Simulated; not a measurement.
One geometry of C₁₂H₈I₂ (relaxed from a model of dibenziodolium iodide, whose bonding it doesn't keep), several levels of theory.

```yaml
crystal:
  periodic: [false, false, false]
  atoms:
    - {symbol: I, position_ang: [-2.836273, -1.228229, -0.302117]}
    - {symbol: C, position_ang: [-0.516121, 3.206644, -1.465612]}
    - {symbol: C, position_ang: [-0.115203, 2.128824, -2.259347]}
    - {symbol: C, position_ang: [0.089005, 0.877719, -1.677264]}
    - {symbol: C, position_ang: [-0.104248, 0.673300, -0.299553]}
    - {symbol: C, position_ang: [-0.502943, 1.774027, 0.478555]}
    - {symbol: C, position_ang: [-0.711395, 3.033004, -0.093483]}
    - {symbol: I, position_ang: [-0.811996, 1.553090, 2.563233]}
    - {symbol: C, position_ang: [-0.872960, -1.653073, 0.372000]}
    - {symbol: C, position_ang: [-0.615801, -2.915440, 0.916049]}
    - {symbol: C, position_ang: [0.668685, -3.219632, 1.372697]}
    - {symbol: C, position_ang: [1.688519, -2.268474, 1.284254]}
    - {symbol: C, position_ang: [1.419210, -1.012031, 0.741447]}
    - {symbol: C, position_ang: [0.134290, -0.676857, 0.279084]}
    - {symbol: H, position_ang: [-0.680860, 4.192015, -1.911084]}
    - {symbol: H, position_ang: [0.038643, 2.261601, -3.333818]}
    - {symbol: H, position_ang: [0.397968, 0.025702, -2.290571]}
    - {symbol: H, position_ang: [-1.024420, 3.872777, 0.531024]}
    - {symbol: H, position_ang: [-1.416088, -3.655939, 0.982947]}
    - {symbol: H, position_ang: [0.867337, -4.207301, 1.798843]}
    - {symbol: H, position_ang: [2.695444, -2.503892, 1.639818]}
    - {symbol: H, position_ang: [2.209214, -0.257843, 0.672889]}
basis:
  gaussian: {orbitals: def2-SVP, initial_orbitals: start.molden}
correlation: {method: mp2}
scf: {omitted_lower_state_checks: [starts]}
output: {orbitals: {seedname: orbitals}}
```

The file start.molden holds the orbitals of an earlier run on this structure, at another level or in another basis.

```sh
$ dft run in.yaml --threads 4 --pin off --events-out ev --progress --plain --max-ram 6963MiB
```

It prints (some lines left out):

```
Functional definition: HF
2832 factors; integrals over basis functions are off by at most 1.5e-3 eV
mean field evaluation 1: about -28624.9141 eV, gradient 4.2e1 eV
mean field evaluation 2: about -28626.6378 eV, gradient 1.8e0 eV
mean field evaluation 4: about -28627.0819 eV, gradient 9.7e-1 eV
mean field evaluation 8: about -28627.0854 eV, gradient 1.7e-4 eV
mean field -28627.08544197 eV, -1052.0259858571 hartree, gradient 3.3e-6 eV, S^2 0.000000; 0 other end points of the search recorded, 0 dependent functions left out; unrestricted orbitals would lower it
20 core orbitals not correlated: weight in the atoms' cores, before any rotation towards them, 1.000 or more for the frozen orbitals, at most 0.000 for the correlated occupied ones
reference -28627.08544197 eV, -1052.0259858571 hartree; 45, 45 occupied and 195, 195 virtual orbitals, 2832 factors
second order -49.20694793 eV of doubles, -0.00000000 eV of singles
Total energy: -28676.29238990 eV, -1053.8343078399 hartree
Checks for a lower state left out: starts
```

It took 17 s on 4 threads of Arm Neoverse V2 on a shared host, peak host memory 1.2 GiB.

As the first input, with `hamiltonian: {xc: pbe0, dispersion: d4}` and without the key `correlation` (abridged; 15 s):

```
Functional definition: PBE0
mean field -28752.67606633 eV, -1056.6413561738 hartree, gradient 1.9e-5 eV, S^2 0.000000
Total energy: -28753.60290072 eV, -1056.6754167093 hartree
Checks for a lower state left out: starts
```

The first input with `gaussian: {orbitals: def2-TZVP, initial_orbitals: start.molden}`, `hamiltonian: {xc: pbe, dispersion: d4}`, `output: {forces: true, orbitals: {seedname: orbitals}}` and without the key `correlation` (abridged; 20 s):

```
Functional definition: PBE
mean field -28763.84574696 eV, -1057.0518343659 hartree, gradient 1.1e-5 eV, S^2 0.000000
Total energy: -28764.90373466 eV, -1057.0907146969 hartree
Atom 0 force     0.163317    -0.015861     0.054688 eV/Å
Atom 1 force    -0.013956     0.001169    -0.002993 eV/Å
Atom 2 force     0.008905    -0.006767     0.003494 eV/Å
Atom 3 force    -0.004001    -0.001338     0.029469 eV/Å
Atom 4 force    -0.030637     0.037445    -0.002626 eV/Å
Atom 5 force     0.004718    -0.018225     0.006088 eV/Å
Atom 6 force     0.008425    -0.031733     0.015319 eV/Å
Atom 7 force     0.022095    -0.004752    -0.174352 eV/Å
Atom 8 force    -0.001356     0.027634     0.002946 eV/Å
Atom 9 force    -0.008850     0.031974    -0.015270 eV/Å
Atom 10 force     0.000962    -0.000950     0.006308 eV/Å
Atom 11 force    -0.000982     0.007296    -0.004776 eV/Å
Atom 12 force    -0.025310     0.001305    -0.014214 eV/Å
Atom 13 force    -0.014590    -0.036568     0.028393 eV/Å
Atom 14 force     0.014456    -0.079340     0.035409 eV/Å
Atom 15 force    -0.012815    -0.010878     0.088546 eV/Å
Atom 16 force    -0.029980     0.076295     0.053791 eV/Å
Atom 17 force     0.027182    -0.071744    -0.045631 eV/Å
Atom 18 force     0.062320     0.064173    -0.011183 eV/Å
Atom 19 force    -0.015231     0.079678    -0.034955 eV/Å
Atom 20 force    -0.082766     0.018741    -0.028456 eV/Å
Atom 21 force    -0.071904    -0.067554     0.010005 eV/Å
Dipole moment:     0.308982    -0.027197    -0.191028 e Å
Checks for a lower state left out: starts
```

First input, but with `gaussian: {orbitals: def2-TZVP, initial_orbitals: start.molden}`, `hamiltonian: {xc: r2scan, dispersion: d4}`, `output: {forces: true, orbitals: {seedname: orbitals}}` and without the key `correlation` (abridged; 35 s):

```
Functional definition: r2SCAN
mean field -28779.80910936 eV, -1057.6384771137 hartree, gradient 3.5e-5 eV, S^2 0.000000
Total energy: -28780.10363794 eV, -1057.6493008395 hartree
Atom 0 force     0.239181    -0.056659     0.082200 eV/Å
Atom 1 force    -0.002990    -0.053087     0.012207 eV/Å
Atom 2 force     0.000465    -0.006715     0.056926 eV/Å
Atom 3 force    -0.011427     0.040029     0.040223 eV/Å
Atom 4 force    -0.037048     0.173852    -0.045591 eV/Å
Atom 5 force     0.031698     0.005769    -0.177178 eV/Å
Atom 6 force     0.015946    -0.045626    -0.001583 eV/Å
Atom 7 force     0.035721     0.027734    -0.257556 eV/Å
Atom 8 force     0.170284    -0.013312     0.063891 eV/Å
Atom 9 force     0.011053     0.043648    -0.014836 eV/Å
Atom 10 force    -0.000593     0.052136    -0.015576 eV/Å
Atom 11 force    -0.052384     0.012873    -0.020497 eV/Å
Atom 12 force    -0.043274    -0.038077    -0.009682 eV/Å
Atom 13 force     0.003542    -0.173965     0.064355 eV/Å
Atom 14 force     0.050505    -0.296447     0.135208 eV/Å
Atom 15 force    -0.047189    -0.040959     0.326021 eV/Å
Atom 16 force    -0.095853     0.250480     0.184468 eV/Å
Atom 17 force     0.096684    -0.259411    -0.185241 eV/Å
Atom 18 force     0.240988     0.229683    -0.025821 eV/Å
Atom 19 force    -0.060597     0.297477    -0.129309 eV/Å
Atom 20 force    -0.305385     0.071513    -0.106778 eV/Å
Atom 21 force    -0.239326    -0.220935     0.024151 eV/Å
Dipole moment:     0.334817    -0.029493    -0.207031 e Å
Checks for a lower state left out: starts
```

The first input with `hamiltonian: {xc: pbe, dispersion: d4}` and without the key `correlation` (abridged; 7 s):

```
Functional definition: PBE
mean field -28750.10546576 eV, -1056.5468883454 hartree, gradient 1.7e-5 eV, S^2 0.000000
Total energy: -28751.16344270 eV, -1056.5857682806 hartree
Checks for a lower state left out: starts
```

As the first input, with `gaussian: {orbitals: def2-TZVP, initial_orbitals: start.molden}`, `hamiltonian: {xc: pbe0, dispersion: d4}` and without the key `correlation` (abridged; 43 s):

```
Functional definition: PBE0
mean field -28766.24872563 eV, -1057.1401422030 hartree, gradient 2.2e-5 eV, S^2 0.000000
Total energy: -28767.17556422 eV, -1057.1742028931 hartree
Checks for a lower state left out: starts
```

Geometry: r2SCAN-D4/def2-SVP.

In the def2 sets I takes a core potential; there is no spin–orbit coupling. Correlated methods freeze 20 core orbitals; core or outer-core shells of I are correlated, in sets that lack core-valence functions. At MP2/def2-SVP the restricted singlet (for correlated methods, its reference) is unstable: a solution with broken spin symmetry lies lower.
